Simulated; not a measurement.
A set of 12 reactions (hydrolysis), with CCSD(T)/CBS values in kJ/mol:

```csv
reaction,ΔE
`[Cl][InH][GeH3]` + H₂O → `[OH][InH][Cl]` + GeH₄,23.3
`C/C=C(\N)O` + H₂O → `CC=C(O)O` + NH₃,10.8
`[F][Sb]([F])[Cl]` + H₂O → `[OH][Sb]([F])[F]` + HCl,35.8
`N[Si@@H](F)S[Si@@H](N)F` + H₂O → `N[SiH](O)F` + `N[SiH](F)S`,-42.1
`CC(S)BO` + H₂O → `CC(O)S` + `BO`,88.6
`[Cl][GaH][GeH3]` + H₂O → `[OH][GaH][GeH3]` + HCl,63.1
`O[Si](O)(Cl)Cl` + H₂O → `O[Si](O)(O)Cl` + HCl,-14.6
`[Cl][Ga]([Br])[Br]` + H₂O → `[OH][Ga]([Br])[Br]` + HCl,55.0
`CO[SiH](N)F` + H₂O → `CO[SiH](N)O` + H–F,46.7
`C[Se][Ti]([OH])([F])[Cl]` + H₂O → `[OH][Ti]([OH])([F])[Cl]` + `C[SeH]`,-10.5
`[CH3][Al]([AlH2])[CH2]Cl` + H₂O → `[CH3][Al]([OH])[CH2]Cl` + `[AlH3]`,-128.5
`BC(Cl)CC` + H₂O → `CCC(O)Cl` + BH₃,83.2
```

Isolated molecules relaxed with PBE0-D4/def2-TZVP; ΔE leaves out vibrations. CBS: MP2 limit from def2 TZ/QZ plus the TZ coupled-cluster correction, frozen cores. This one scheme is used for every species. Functionals use def2-TZVPP. B3LYP here is the variant with VWN-RPA as its local correlation; programs differ in this. def2 core potentials past Kr. For Br, Ga, Ge, In, Sb, Se, Ti outer-core shells are correlated without core-valence functions, which leaves a few kJ/mol of doubt a bond. Scalar relativity is left out up to krypton. One conformer a species, not always the lowest. Close contacts that the SMILES don't draw, and that count in the energies: Cl···Al 2.50 Å in `[CH3][Al]([AlH2])[CH2]Cl`; Cl···Al 2.60 Å in `[CH3][Al]([OH])[CH2]Cl`; Cl···B 2.13 Å in `BC(Cl)CC`.

(1) Give the mean, mean absolute and largest difference (level minus CCSD(T)/CBS, kJ/mol) for: r2SCAN-D4, PBE0-D4, B3LYP-D4, ωB97X-V, ωB97M-V, B2PLYP, PBE, r2SCAN, PBE0, B3LYP, CCSD(T)/def2-TZVPP, HF/def2-QZVPP, SCS-MP2/def2-QZVPP, CCSD/CBS(def2). (Best estimate.)

The largest T1 diagnostic in the set is 0.024, for `[OH][Ti]([OH])([F])[Cl]` (customary mark 0.02).

CCSD(T)/CBS is a level of theory with its own doubt, and the functionals carry their triple-zeta basis error, so these figures describe this set and don't rank the functionals.

Results:

(1) The program gave:
```json
{"level": "r2SCAN-D4", "mean": "-3.1", "mean absolute": "3.5", "largest": "-9.3"}
{"level": "PBE0-D4", "mean": "2.7", "mean absolute": "5.0", "largest": "13.4"}
{"level": "B3LYP-D4", "mean": "-3.7", "mean absolute": "4.3", "largest": "-10.4"}
{"level": "ωB97X-V", "mean": "-6.9", "mean absolute": "7.2", "largest": "-24.1"}
{"level": "ωB97M-V", "mean": "-4.8", "mean absolute": "5.1", "largest": "-18.3"}
{"level": "B2PLYP", "mean": "-6.4", "mean absolute": "6.8", "largest": "-13.3"}
{"level": "PBE", "mean": "-0.4", "mean absolute": "4.8", "largest": "14.6"}
{"level": "r2SCAN", "mean": "-3.7", "mean absolute": "4.3", "largest": "-11.1"}
{"level": "PBE0", "mean": "0.3", "mean absolute": "4.6", "largest": "-12.8"}
{"level": "B3LYP", "mean": "-7.9", "mean absolute": "8.8", "largest": "-21.4"}
{"level": "CCSD(T)/def2-TZVPP", "mean": "-4.4", "mean absolute": "4.4", "largest": "-7.7"}
{"level": "HF/def2-QZVPP", "mean": "-13.6", "mean absolute": "17.8", "largest": "-42.7"}
{"level": "SCS-MP2/def2-QZVPP", "mean": "-3.7", "mean absolute": "3.9", "largest": "-13.2"}
{"level": "CCSD/CBS(def2)", "mean": "-1.8", "mean absolute": "2.9", "largest": "-11.7"}
```

Wall times of runs on species here (2 to 13 atoms): PBE0-D4/def2-TZVPP single point (34 runs), 0.15 to 19 s each on 2 to 4 threads, plus one NVIDIA H100 GPU for 2 of the runs; r2SCAN-D4/def2-TZVPP single point (34 runs), 0.45 to 16 s each on 2 to 4 threads, plus one NVIDIA H100 GPU for 2 of the runs; wB97X-V/def2-TZVPP single point (34 runs), 0.4 to 20 s each on 2 to 4 threads, plus one NVIDIA H100 GPU for 2 of the runs; CCSD(T)/def2-QZVPP single point (10 runs), 0.75 to 37 s each on 2 threads, plus one NVIDIA H100 GPU for 2 of the runs; PBE0-D4/def2-TZVP relaxation (34 runs), 0.65 s to 3.5 min each on 2 to 4 threads, plus one NVIDIA H100 GPU for 3 of the runs; PBE0-D4/def2-TZVP vibrational analysis (28 runs), 0.8 s to 3.3 min each on 2 to 4 threads, plus one NVIDIA H100 GPU for 2 of the runs. They ran on various AMD EPYC, Arm Neoverse and Intel Xeon processors (where recorded). Some hosts and some GPUs were shared, and the program was a development build.
